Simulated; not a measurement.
`PN1C[SiH2]1` + `[OH][AlH2]` → `[AlH2][O]P` + `C1N[SiH2]1` at 298.15 K and 1 bar (ligand exchange at a P–N bond).

Calculated with an electronic-structure code (gas phase, PBE0-D4/def2-TZVP geometries, no zero-point term in ΔE). CCSD(T)/CBS adds triple-zeta CCSD(T) − MP2 to the extrapolated MP2 energy (def2 sets, frozen cores). This one scheme is used for every species. Each species was taken in one conformer, which may not be the lowest.

| species | CCSD(T)/CBS energy (Eh) | H − E (kJ/mol) | S (J/(mol·K)) |
| --- | --- | --- | --- |
| `PN1C[SiH2]1` | -726.33407 | 193.9 | 319.0 |
| `[OH][AlH2]` | -319.03157 | 82.3 | 252.8 |
| `[AlH2][O]P` | -660.56673 | 110.4 | 320.0 |
| `C1N[SiH2]1` | -384.79623 | 167.2 | 268.2 |

H − E and S are ideal-gas, rigid-rotor, harmonic terms from PBE0-D4/def2-TZVP, for one conformer and one mirror image of each species. 1 Eh = 2625.50 kJ/mol, R = 8.31446 J/(mol·K).

Q: By hand: ΔE, ΔH, ΔS and ΔG.

A: ΔE = (-660.56673) + (-384.79623) − (-726.33407) − (-319.03157) = 0.00268 Eh = 7.0 kJ/mol. Δ(H − E) = 110.4 + 167.2 − 193.9 − 82.3 = 1.4, so ΔH = 8.4 kJ/mol. ΔS = 320.0 + 268.2 − 319.0 − 252.8 = 16.4 J/(mol·K). ΔG = 8.4 − 298.15 × (16.4)/1000 = 3.5 kJ/mol.

Q: By hand: the equilibrium constant, and the temperature at which ΔG would vanish if ΔH and ΔS stayed fixed.

A: log₁₀ K = −ΔG/(RT ln 10) = -0.6. ΔG = 0 at ΔH/ΔS = 512 K, though so small a ΔH makes that figure unsure.

TΔS isn't small against ΔH here. The sign of ΔG lies within the doubt. A doubt of 5 kJ/mol in ΔE shifts log₁₀ K by 0.9 here. Other conformers and mirror images would add mixing entropy, several J/(mol·K) or more a flexible species. Modes under 60 cm⁻¹, often nearly free rotors, make the harmonic entropy too high. These are equilibria of isolated gas molecules and say nothing of rates. Largest T1 diagnostic: 0.014 (customary marks: 0.02 for closed shells, 0.045 for open ones).

Wall times of runs on species here (5 to 10 atoms): PBE0-D4/def2-TZVP relaxation (4 runs), 2.9 to 45 s each; PBE0-D4/def2-TZVP vibrational analysis (4 runs), 22 s to 3.1 min each. They ran on 2 threads of Arm Neoverse V1 or Intel Xeon Platinum 8259CL (where recorded). Some hosts were shared with other jobs. The program was a development build.
